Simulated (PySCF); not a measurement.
# Complete the spectrum of C5H5NO

C5H5NO.
SMILES: `C#C/C=C\NC=O`

Level of theory: PySCF, TDDFT PBE0/def2-SVPD, vertical, gas phase, core orbitals frozen in the response. One conformer (not necessarily the lowest) at the PBE0-D3(BJ)/def2-SVP geometry, without solvent, vibrations or thermal averaging. Torsions of this conformer, `[CH:1]#[C:2]/[CH:3]=[CH:4]\[NH:5][CH:6]=[O:7]`: C3–C4–N5–C6 -179°, C4–N5–C6–O7 0°.

Orbital energies (eV): HOMO-3 -9.05, HOMO-2 -8.42, HOMO-1 -8.16, HOMO -6.72, LUMO -1.40, LUMO+1 0.45, LUMO+2 0.49.

Lowest singlets, with some entries withheld (?).

| state | λ (nm) | f | main configurations (H = HOMO, L = LUMO) |
| --- | --- | --- | --- |
| S1 | 254.1 | 0.518 | H→L (95%) |
| S2 | 245.0 | 0.0008 | H-1→L (88%), H-1→L+3 (11%) |
| S3 | 228.1 | 0.0003 | H-2→L (79%), H→L+1 (12%) |
| S4 | ? | 0.0010 | H→L+1 (63%), H-2→L (16%), H→L+2 (16%) |
| S5 | ? | 0.0056 | H→L+2 (79%), H→L+1 (20%) |
| S6 | ? | 0.0079 | H→L+3 (84%), H-3→L (11%) |

(1) Supply the missing values.

(2) How far apart are S2 and S5, in eV and cm⁻¹?

(3) What is the mean static polarisability from the same response equations?

## Answers

(1) 
- S4: λ = 221.0 nm
- S5: λ = 204.6 nm
- S6: λ = 195.5 nm

(2) 6.060 − 5.061 = 0.999 eV, or about 8060 cm⁻¹.

(3) 79.0 au (11.71 Å³), with principal values 43.5, 70.2 and 123.3 au.

Timing: the TDDFT PBE0/def2-SVPD run behind this (12 atoms in its input) took 22 s (wall time) on one thread of Intel Xeon Platinum 8488C, with a peak memory of 0.76 GiB. The host was shared with other jobs.
